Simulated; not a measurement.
One change: `CC(C)(C)[NH][Ga]([Cl])[Cl]` becomes `CC(C)(C)[NH][Sn]([CH3])([CH3])[Cl]`.

PBE0-D4/def2-TZVP geometries, multiplicity 1. Each molecule was computed in one conformer, which needn't be the lowest.

Elements past krypton have def2 core potentials. Scalar relativity is left out up to krypton.

| property | `CC(C)(C)[NH][Ga]([Cl])[Cl]` |
| --- | --- |
| size of the dipole moment (ωB97M-V/def2-TZVPP) / D | 3.09 |
| HOMO energy (PBE/def2-TZVPP) / eV | -5.99 |
| size of the dipole moment (B3LYP/def2-TZVPP) / D | 3.18 |
| LUMO energy (B3LYP/def2-TZVPP) / eV | -1.21 |
| LUMO energy (PBE/def2-TZVPP) / eV | -1.83 |
| HOMO energy (PBE0/def2-TZVPP) / eV | -7.29 |

Question: What does the change do to each property? (An estimate is asked.)

Answer: the program gave:
```tsv
property	`CC(C)(C)[NH][Sn]([CH3])([CH3])[Cl]`	shift
size of the dipole moment (ωB97M-V/def2-TZVPP) / D	2.59	-0.50
HOMO energy (PBE/def2-TZVPP) / eV	-5.33	0.66
size of the dipole moment (B3LYP/def2-TZVPP) / D	2.63	-0.55
LUMO energy (B3LYP/def2-TZVPP) / eV	-0.40	0.81
LUMO energy (PBE/def2-TZVPP) / eV	-1.01	0.82
HOMO energy (PBE0/def2-TZVPP) / eV	-6.65	0.64
```

With PBE0 the HOMO rises by 0.64 eV and the LUMO rises by 0.81 eV, so the gap widens by about 0.17 eV. PBE moves the HOMO by 0.66 eV and ωB97M-V by 0.63 eV. Dipoles are sizes alone; their direction can turn.

B3LYP here is the variant with VWN-RPA as its local correlation; programs differ in this.

Positive LUMOs are unbound, so they and the gaps depend on the basis.

Wall-clock times of runs on species here (18 to 25 atoms): PBE0-D4/def2-TZVPP single point (2 runs), 3.9 to 6.5 s each; B97M-V/def2-TZVPP single point (2 runs), 4.5 to 7.5 s each; wB97M-V/def2-TZVPP single point (2 runs), 6 to 17 s each; PBE0-D4/def2-TZVP relaxation (2 runs), 43 to 45 s each. They ran on one NVIDIA H100 GPU, with 4 to 6 threads of AMD EPYC 7R13 (where recorded). Some hosts and some GPUs were shared, and the program was a development build.
